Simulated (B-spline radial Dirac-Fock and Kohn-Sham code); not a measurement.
Es⁵³⁺: scattering cross sections and density moments

System: the Es⁵³⁺ ion, configuration 1s2 2s2 2p6 3s2 3p6 3d10 4s2 4p6 4d10.

Input of the calculation (task.json; shells as n, l, electrons):

```json
{"items": [{
  "Z": 99,
  "q": 53,
  "cfg": [[1, 0, 2], [2, 0, 2], [2, 1, 6], [3, 0, 2], [3, 1, 6], [3, 2, 10], [4, 0, 2], [4, 1, 6], [4, 2, 10]],
  "A": 252,
  "rrms": 5.8505,
  "do": ["scatter"],
  "s": [0.0, 0.05, 0.06, 0.08, 0.1, 0.13, 0.17, 0.21, 0.27, 0.34, 0.43, 0.54, 0.68, 0.86, 1.1, 1.39, 1.76, 2.22, 2.82, 3.57, 4.52, 5.72, 7.25],
  "pz": [0, 0.1, 0.2, 0.3, 0.4, 0.5, 0.6, 0.8, 1.0, 1.2, 1.4, 1.6, 1.8, 2.0, 2.5, 3.0, 4.0, 5.0, 7.0, 10.0, 15.0, 20.0, 30.0, 40.0, 60.0, 100.0],
  "hv_scatter": [5000, 10000, 17479.3, 20000, 50000, 100000, 500000, 1000000]
}]}
```

Launch: `python xray_run.py task.json out`

Model: configuration-average Dirac-Fock orbitals. Program: an atomic code on a B-spline grid.

| Property | Result |
| --- | --- |
| Sum of ⟨r⟩ | 7.827 bohr |
| Sum of ⟨r²⟩ | 2.021 bohr² |
| Sum of ⟨1/r⟩ | 803.68 per bohr |
| Langevin diamagnetic susceptibility | -1.60 × 10⁻⁶ cm³/mol |
| Lamb shielding (α²/3)Σ⟨1/r⟩ | 14270 ppm |

Coherent scattering is the Thomson cross section weighted by f₀², without anomalous dispersion; incoherent scattering is Klein-Nishina weighted by S. The Lamb formula is the non-relativistic shielding expression. Electron correlation is left out. A dash stands where the photon energy is too low for the impulse approximation behind that column.

| hν (keV) | coherent (b) | incoherent (b) | incoherent per electron (b) |
| --- | --- | --- | --- |
| 5 | 1337 | – | – |
| 10 | 1159 | – | – |
| 17.4793 | 848.7 | – | – |
| 20 | 757.9 | 5.579 | 0.121 |
| 50 | 271.9 | 12.21 | 0.265 |
| 100 | 96.99 | 15.38 | 0.334 |
| 500 | 5.959 | 12.47 | 0.271 |
| 1000 | 1.608 | 9.455 | 0.206 |

Incoherent scattering overtakes coherent scattering between 100 and 500 keV.
